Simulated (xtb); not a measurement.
HI, charge +2, triplet, at a GFN2-xTB geometry of the parent state (a state made from the parent by changing its charge; the spin is typed, not shown lowest); xtb with GFN0-xTB.

Here is a job for xtb.
```
$ xtb mol.xyz --gfn 0 --chrg 2 --uhf 2 --json

# file mol.xyz
2

I     -0.00000000    -0.00000000    -0.03003641
H      0.00000000     0.00000000     1.59192986
```

The log (banner, timings and long lists left out):

```
   ID    Z sym.   atoms
    1   53 I      1
    2    1 H      2

           -------------------------------------------------
          |                Calculation Setup                |
           -------------------------------------------------

           -------------------------------------------------
          |                 G F N 0 - x T B                 |
           -------------------------------------------------

          ...................................................
          :                      SETUP                      :
          :.................................................:
          :  # basis functions                  12          :
          :  # atomic orbitals                  11          :
          :  # shells                            5          :
          :  # electrons                         6          :
          :  electronic temp.          300.0000000     K    :
          :  accuracy                    1.0000000          :
          :  -> integral cutoff          0.2500000E+02      :
          :  -> integral neglect         0.1000000E-07      :
          ...................................................

         :::::::::::::::::::::::::::::::::::::::::::::::::::::
         ::                     SUMMARY                     ::
         :::::::::::::::::::::::::::::::::::::::::::::::::::::
         :: total energy               0.494431225202 Eh    ::
         :: gradient norm              0.110706299376 Eh/a0 ::
         :: HOMO-LUMO gap              4.959839246736 eV    ::
         ::.................................................::
         :: H0 energy                 -3.260874657644 Eh    ::
         :: repulsion energy           0.009611008091 Eh    ::
         :: electrostat energy         3.745744676387 Eh    ::
         :: -> Gsolv                   0.000000000000 Eh    ::
         ::    -> Gsasa                0.000000000000 Eh    ::
         ::    -> Gshift               0.000000000000 Eh    ::
         :: dispersion energy         -0.000049801631 Eh    ::
         :: short-range corr.          0.000000000000 Eh    ::
         :: add. restraining           0.000000000000 Eh    ::
         :: total charge               2.000000000000 e     ::
         :::::::::::::::::::::::::::::::::::::::::::::::::::::

           -------------------------------------------------
          |                Property Printout                |
           -------------------------------------------------

    * Orbital Energies and Occupations

         #    Occupation            Energy/Eh            Energy/eV
      -------------------------------------------------------------
         1        2.0000           -0.6661223             -18.1261
         2        2.0000           -0.5331853             -14.5087
         3        1.0000           -0.4311297             -11.7316
         4        1.0000           -0.4311297             -11.7316 (HOMO)
         5                         -0.2488590              -6.7718 (LUMO)
         6                         -0.1121609              -3.0521
         7                         -0.0490600              -1.3350
         8                         -0.0490600              -1.3350
         9                         -0.0490600              -1.3350
        10                         -0.0490600              -1.3350
        11                          0.9225403              25.1036
      -------------------------------------------------------------
                  HL-Gap            0.1822707 Eh            4.9598 eV
             Fermi-level            0.0000000 Eh            0.0000 eV

     #   Z          covCN         q      C6AA      α(0)
     1  53 I        0.912     0.649   326.606    31.217
     2   1 H        0.912     1.351     0.040     0.314

 Mol. C6AA /au·bohr⁶  :        333.880056
 Mol. C8AA /au·bohr⁸  :      30240.134469
 Mol. α(0) /au        :         31.531373

Wiberg/Mayer (AO) data.
largest (>0.10) Wiberg bond orders for each atom

 ---------------------------------------------------------------------------
     #   Z sym  total        # sym  WBO       # sym  WBO       # sym  WBO
 ---------------------------------------------------------------------------
     1  53 I    0.996 --     2 H    0.996
     2   1 H    0.996 --     1 I    0.996
 ---------------------------------------------------------------------------

Topologies differ in total number of bonds
Writing topology from bond orders to xtbtopo.mol

 dipole moment from electron density (au)
     X       Y       Z
  -0.0000   0.0000   0.0435  total (Debye):    0.111

           -------------------------------------------------
          | TOTAL ENERGY                0.494431225202 Eh   |
          | GRADIENT NORM               0.110706299376 Eh/α |
          | HOMO-LUMO GAP               4.959839246736 eV   |
           -------------------------------------------------

normal termination of xtb
```
